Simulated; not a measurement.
**Molecular dynamics of BF3H2**

Input file:

```yaml
crystal:
  periodic: [false, false, false]
  atoms:
    - { symbol: B, position_ang: [0.010474, -0.170421, 0.053416] }
    - { symbol: H, position_ang: [0.009485, 0.192983, 1.357902] }
    - { symbol: F, position_ang: [1.164312, 0.132845, -0.556416] }
    - { symbol: F, position_ang: [-1.163115, 0.078665, -0.543114] }
    - { symbol: F, position_ang: [0.049883, -1.739032, 0.561809] }
    - { symbol: H, position_ang: [0.034859, -0.897641, 1.356803] }
basis:
  gaussian: { orbitals: def2-SVP }
hamiltonian:
  xc: revpbe
md:
  timestep: 0.5
  n_steps: 200
  ensemble: nve
  temperature: 300.0
  initial_velocities: maxwell_boltzmann
  seed: 4935
```

Run as:

```bash
$ dft run input.yaml --threads 1 --pin off --max-ram 2048MiB --backend cpu --events-out ev --progress --plain --runs-dir out
```

It starts at the highest image of a converged band, a first-order saddle point between two minima.

Output, in part (one step line in 3, the closing report, with atoms numbered from 0):

```
md step     0: t =     0.00 fs  T =   300.0 K  F+E_penalty+E_count = -8851.83968861 eV  E_kin = 0.155112 eV  conserved = -8851.68457661 eV  (25 SCF iters)
md step     3: t =     1.50 fs  T =   297.2 K  F+E_penalty+E_count = -8851.83818964 eV  E_kin = 0.153682 eV  conserved = -8851.68450804 eV  (29 SCF iters)
md step     6: t =     3.00 fs  T =   302.0 K  F+E_penalty+E_count = -8851.84056455 eV  E_kin = 0.156137 eV  conserved = -8851.68442774 eV  (28 SCF iters)
md step     9: t =     4.50 fs  T =   334.8 K  F+E_penalty+E_count = -8851.85753650 eV  E_kin = 0.173101 eV  conserved = -8851.68443511 eV  (28 SCF iters)
md step    12: t =     6.00 fs  T =   397.0 K  F+E_penalty+E_count = -8851.88983197 eV  E_kin = 0.205242 eV  conserved = -8851.68458991 eV  (28 SCF iters)
md step    15: t =     7.50 fs  T =   466.1 K  F+E_penalty+E_count = -8851.92557964 eV  E_kin = 0.241002 eV  conserved = -8851.68457796 eV  (28 SCF iters)
md step    18: t =     9.00 fs  T =   564.5 K  F+E_penalty+E_count = -8851.97624709 eV  E_kin = 0.291893 eV  conserved = -8851.68435375 eV  (28 SCF iters)
md step    21: t =    10.50 fs  T =   728.1 K  F+E_penalty+E_count = -8852.06132373 eV  E_kin = 0.376475 eV  conserved = -8851.68484868 eV  (28 SCF iters)
md step    24: t =    12.00 fs  T =   859.1 K  F+E_penalty+E_count = -8852.12910122 eV  E_kin = 0.444208 eV  conserved = -8851.68489348 eV  (27 SCF iters)
md step    27: t =    13.50 fs  T =   946.5 K  F+E_penalty+E_count = -8852.17390363 eV  E_kin = 0.489387 eV  conserved = -8851.68451706 eV  (26 SCF iters)
md step    30: t =    15.00 fs  T =  1068.1 K  F+E_penalty+E_count = -8852.23702470 eV  E_kin = 0.552233 eV  conserved = -8851.68479133 eV  (24 SCF iters)
md step    33: t =    16.50 fs  T =  1163.0 K  F+E_penalty+E_count = -8852.28631870 eV  E_kin = 0.601296 eV  conserved = -8851.68502245 eV  (26 SCF iters)
md step    36: t =    18.00 fs  T =  1194.0 K  F+E_penalty+E_count = -8852.30167209 eV  E_kin = 0.617330 eV  conserved = -8851.68434192 eV  (24 SCF iters)
md step    39: t =    19.50 fs  T =  1266.9 K  F+E_penalty+E_count = -8852.34000567 eV  E_kin = 0.655030 eV  conserved = -8851.68497524 eV  (24 SCF iters)
md step    42: t =    21.00 fs  T =  1282.6 K  F+E_penalty+E_count = -8852.34803417 eV  E_kin = 0.663181 eV  conserved = -8851.68485299 eV  (24 SCF iters)
md step    45: t =    22.50 fs  T =  1265.0 K  F+E_penalty+E_count = -8852.33841613 eV  E_kin = 0.654037 eV  conserved = -8851.68437877 eV  (24 SCF iters)
md step    48: t =    24.00 fs  T =  1313.4 K  F+E_penalty+E_count = -8852.36397526 eV  E_kin = 0.679098 eV  conserved = -8851.68487750 eV  (23 SCF iters)
md step    51: t =    25.50 fs  T =  1325.4 K  F+E_penalty+E_count = -8852.37017239 eV  E_kin = 0.685277 eV  conserved = -8851.68489574 eV  (24 SCF iters)
md step    54: t =    27.00 fs  T =  1297.4 K  F+E_penalty+E_count = -8852.35521285 eV  E_kin = 0.670816 eV  conserved = -8851.68439641 eV  (23 SCF iters)
md step    57: t =    28.50 fs  T =  1304.6 K  F+E_penalty+E_count = -8852.35957499 eV  E_kin = 0.674521 eV  conserved = -8851.68505376 eV  (24 SCF iters)
md step    60: t =    30.00 fs  T =  1248.5 K  F+E_penalty+E_count = -8852.33006302 eV  E_kin = 0.645527 eV  conserved = -8851.68453630 eV  (24 SCF iters)
md step    63: t =    31.50 fs  T =  1226.0 K  F+E_penalty+E_count = -8852.31828288 eV  E_kin = 0.633866 eV  conserved = -8851.68441662 eV  (24 SCF iters)
md step    66: t =    33.00 fs  T =  1260.6 K  F+E_penalty+E_count = -8852.33684192 eV  E_kin = 0.651770 eV  conserved = -8851.68507201 eV  (24 SCF iters)
md step    69: t =    34.50 fs  T =  1225.3 K  F+E_penalty+E_count = -8852.31806653 eV  E_kin = 0.633540 eV  conserved = -8851.68452645 eV  (24 SCF iters)
md step    72: t =    36.00 fs  T =  1213.3 K  F+E_penalty+E_count = -8852.31189820 eV  E_kin = 0.627344 eV  conserved = -8851.68455468 eV  (24 SCF iters)
md step    75: t =    37.50 fs  T =  1222.6 K  F+E_penalty+E_count = -8852.31715048 eV  E_kin = 0.632158 eV  conserved = -8851.68499267 eV  (24 SCF iters)
md step    78: t =    39.00 fs  T =  1174.8 K  F+E_penalty+E_count = -8852.29184643 eV  E_kin = 0.607427 eV  conserved = -8851.68441980 eV  (24 SCF iters)
md step    81: t =    40.50 fs  T =  1178.3 K  F+E_penalty+E_count = -8852.29388091 eV  E_kin = 0.609230 eV  conserved = -8851.68465125 eV  (24 SCF iters)
md step    84: t =    42.00 fs  T =  1186.5 K  F+E_penalty+E_count = -8852.29848325 eV  E_kin = 0.613489 eV  conserved = -8851.68499427 eV  (24 SCF iters)
md step    87: t =    43.50 fs  T =  1146.7 K  F+E_penalty+E_count = -8852.27709290 eV  E_kin = 0.592866 eV  conserved = -8851.68422709 eV  (24 SCF iters)
md step    90: t =    45.00 fs  T =  1179.5 K  F+E_penalty+E_count = -8852.29481359 eV  E_kin = 0.609869 eV  conserved = -8851.68494484 eV  (25 SCF iters)
md step    93: t =    46.50 fs  T =  1169.8 K  F+E_penalty+E_count = -8852.28963748 eV  E_kin = 0.604841 eV  conserved = -8851.68479615 eV  (27 SCF iters)
md step    96: t =    48.00 fs  T =  1135.2 K  F+E_penalty+E_count = -8852.27124865 eV  E_kin = 0.586937 eV  conserved = -8851.68431173 eV  (27 SCF iters)
md step    99: t =    49.50 fs  T =  1173.5 K  F+E_penalty+E_count = -8852.29164868 eV  E_kin = 0.606770 eV  conserved = -8851.68487833 eV  (28 SCF iters)
md step   102: t =    51.00 fs  T =  1174.5 K  F+E_penalty+E_count = -8852.29204941 eV  E_kin = 0.607268 eV  conserved = -8851.68478123 eV  (28 SCF iters)
md step   105: t =    52.50 fs  T =  1158.8 K  F+E_penalty+E_count = -8852.28355546 eV  E_kin = 0.599132 eV  conserved = -8851.68442362 eV  (27 SCF iters)
md step   108: t =    54.00 fs  T =  1178.3 K  F+E_penalty+E_count = -8852.29431677 eV  E_kin = 0.609234 eV  conserved = -8851.68508271 eV  (28 SCF iters)
md step   111: t =    55.50 fs  T =  1127.0 K  F+E_penalty+E_count = -8852.26718106 eV  E_kin = 0.582708 eV  conserved = -8851.68447285 eV  (24 SCF iters)
md step   114: t =    57.00 fs  T =  1115.7 K  F+E_penalty+E_count = -8852.26133847 eV  E_kin = 0.576847 eV  conserved = -8851.68449181 eV  (24 SCF iters)
md step   117: t =    58.50 fs  T =  1140.1 K  F+E_penalty+E_count = -8852.27457154 eV  E_kin = 0.589467 eV  conserved = -8851.68510437 eV  (25 SCF iters)
md step   120: t =    60.00 fs  T =  1089.8 K  F+E_penalty+E_count = -8852.24783842 eV  E_kin = 0.563466 eV  conserved = -8851.68437236 eV  (25 SCF iters)
md step   123: t =    61.50 fs  T =  1089.0 K  F+E_penalty+E_count = -8852.24775930 eV  E_kin = 0.563077 eV  conserved = -8851.68468259 eV  (25 SCF iters)
md step   126: t =    63.00 fs  T =  1094.3 K  F+E_penalty+E_count = -8852.25071714 eV  E_kin = 0.565816 eV  conserved = -8851.68490082 eV  (25 SCF iters)
md step   129: t =    64.50 fs  T =  1059.5 K  F+E_penalty+E_count = -8852.23219263 eV  E_kin = 0.547819 eV  conserved = -8851.68437327 eV  (25 SCF iters)
md step   132: t =    66.00 fs  T =  1085.8 K  F+E_penalty+E_count = -8852.24618739 eV  E_kin = 0.561414 eV  conserved = -8851.68477367 eV  (27 SCF iters)
md step   135: t =    67.50 fs  T =  1093.2 K  F+E_penalty+E_count = -8852.25014834 eV  E_kin = 0.565234 eV  conserved = -8851.68491467 eV  (28 SCF iters)
md step   138: t =    69.00 fs  T =  1066.3 K  F+E_penalty+E_count = -8852.23556156 eV  E_kin = 0.551317 eV  conserved = -8851.68424476 eV  (25 SCF iters)
md step   141: t =    70.50 fs  T =  1107.0 K  F+E_penalty+E_count = -8852.25740210 eV  E_kin = 0.572341 eV  conserved = -8851.68506131 eV  (25 SCF iters)
md step   144: t =    72.00 fs  T =  1081.8 K  F+E_penalty+E_count = -8852.24404632 eV  E_kin = 0.559355 eV  conserved = -8851.68469086 eV  (25 SCF iters)
md step   147: t =    73.50 fs  T =  1050.8 K  F+E_penalty+E_count = -8852.22766637 eV  E_kin = 0.543310 eV  conserved = -8851.68435642 eV  (25 SCF iters)
md step   150: t =    75.00 fs  T =  1083.0 K  F+E_penalty+E_count = -8852.24488565 eV  E_kin = 0.559942 eV  conserved = -8851.68494391 eV  (24 SCF iters)
md step   153: t =    76.50 fs  T =  1066.6 K  F+E_penalty+E_count = -8852.23607921 eV  E_kin = 0.551492 eV  conserved = -8851.68458676 eV  (24 SCF iters)
md step   156: t =    78.00 fs  T =  1063.4 K  F+E_penalty+E_count = -8852.23434627 eV  E_kin = 0.549831 eV  conserved = -8851.68451530 eV  (24 SCF iters)
md step   159: t =    79.50 fs  T =  1082.9 K  F+E_penalty+E_count = -8852.24492880 eV  E_kin = 0.559906 eV  conserved = -8851.68502231 eV  (24 SCF iters)
md step   162: t =    81.00 fs  T =  1042.2 K  F+E_penalty+E_count = -8852.22322152 eV  E_kin = 0.538834 eV  conserved = -8851.68438755 eV  (24 SCF iters)
md step   165: t =    82.50 fs  T =  1062.4 K  F+E_penalty+E_count = -8852.23389141 eV  E_kin = 0.549306 eV  conserved = -8851.68458546 eV  (25 SCF iters)
md step   168: t =    84.00 fs  T =  1101.2 K  F+E_penalty+E_count = -8852.25445919 eV  E_kin = 0.569345 eV  conserved = -8851.68511423 eV  (24 SCF iters)
md step   171: t =    85.50 fs  T =  1061.4 K  F+E_penalty+E_count = -8852.23310958 eV  E_kin = 0.548776 eV  conserved = -8851.68433348 eV  (25 SCF iters)
md step   174: t =    87.00 fs  T =  1068.3 K  F+E_penalty+E_count = -8852.23716952 eV  E_kin = 0.552348 eV  conserved = -8851.68482103 eV  (24 SCF iters)
md step   177: t =    88.50 fs  T =  1054.0 K  F+E_penalty+E_count = -8852.22976052 eV  E_kin = 0.544936 eV  conserved = -8851.68482462 eV  (25 SCF iters)
md step   180: t =    90.00 fs  T =  1014.9 K  F+E_penalty+E_count = -8852.20909309 eV  E_kin = 0.524725 eV  conserved = -8851.68436812 eV  (25 SCF iters)
md step   183: t =    91.50 fs  T =  1043.0 K  F+E_penalty+E_count = -8852.22414663 eV  E_kin = 0.539298 eV  conserved = -8851.68484823 eV  (25 SCF iters)
md step   186: t =    93.00 fs  T =  1041.2 K  F+E_penalty+E_count = -8852.22314060 eV  E_kin = 0.538318 eV  conserved = -8851.68482241 eV  (25 SCF iters)
md step   189: t =    94.50 fs  T =  1017.9 K  F+E_penalty+E_count = -8852.21055518 eV  E_kin = 0.526272 eV  conserved = -8851.68428270 eV  (24 SCF iters)
md step   192: t =    96.00 fs  T =  1052.0 K  F+E_penalty+E_count = -8852.22901081 eV  E_kin = 0.543917 eV  conserved = -8851.68509361 eV  (24 SCF iters)
md step   195: t =    97.50 fs  T =  1012.9 K  F+E_penalty+E_count = -8852.20835762 eV  E_kin = 0.523722 eV  conserved = -8851.68463554 eV  (24 SCF iters)
md step   198: t =    99.00 fs  T =   984.3 K  F+E_penalty+E_count = -8852.19334698 eV  E_kin = 0.508941 eV  conserved = -8851.68440609 eV  (24 SCF iters)
md step   200: t =   100.00 fs  T =  1006.2 K  F+E_penalty+E_count = -8852.20504612 eV  E_kin = 0.520239 eV  conserved = -8851.68480690 eV  (25 SCF iters)
Total energy: -8852.20508135 eV, -325.3125364997 hartree
Atom 0 at    -0.030901     1.080037    -0.648893 Å, force     0.369186    -0.751441     0.491723 eV/Å
Atom 1 at     0.028078     2.256875    -0.816614 Å, force    -0.187264     0.469899    -0.190890 eV/Å
Atom 2 at     1.076223     0.365256    -0.492553 Å, force     0.565134     0.047383    -0.128780 eV/Å
Atom 3 at    -1.141454     0.375285    -0.524835 Å, force    -0.745184     0.164959    -0.159953 eV/Å
Atom 4 at     0.133756    -2.975271     1.060674 Å, force    -0.006792    -0.036021    -0.928234 eV/Å
Atom 5 at     0.131180    -3.042525     0.112426 Å, force     0.004921     0.105222     0.916134 eV/Å
Dipole moment:    -0.011331     0.146358    -0.412896 e Å
```

All steps were run. The conserved energy stayed within 0.089 meV per atom of its start (net change -0.038 meV per atom), so the integration is sound. The system heated up, since it started high on the potential surface and ran downhill. A run of 0.1 ps of so small a system gives no equilibrium averages. The orbitals stay closed-shell, which can raise the energy where a bond breaks towards radicals; this wasn't checked here.

The step under study would form B1–F5, H2–H6 and break B1–H2, F5–H6. These pairs go: B1–F5 1.65 → 4.40 Å, H2–H6 1.09 → 5.38 Å, B1–H2 1.35 → 1.19 Å, F5–H6 1.16 → 0.95 Å. In the last frame they stand as before the step (other bonds may differ from the relaxed reactants and products). It ends as BF2H + FH. Pairs count as bonded within 1.25 times the sum of covalent radii (0.12 Å more for H–H).

Last frame:

```xyz
6
Properties=species:S:1:pos:R:3
B -0.031 1.080 -0.649
H 0.028 2.257 -0.817
F 1.076 0.365 -0.493
F -1.141 0.375 -0.525
F 0.134 -2.975 1.061
H 0.131 -3.042 0.112
```

The run took 3.2 min on 1 thread of Arm Neoverse V2 (shared host), peak memory 0.1 GiB.
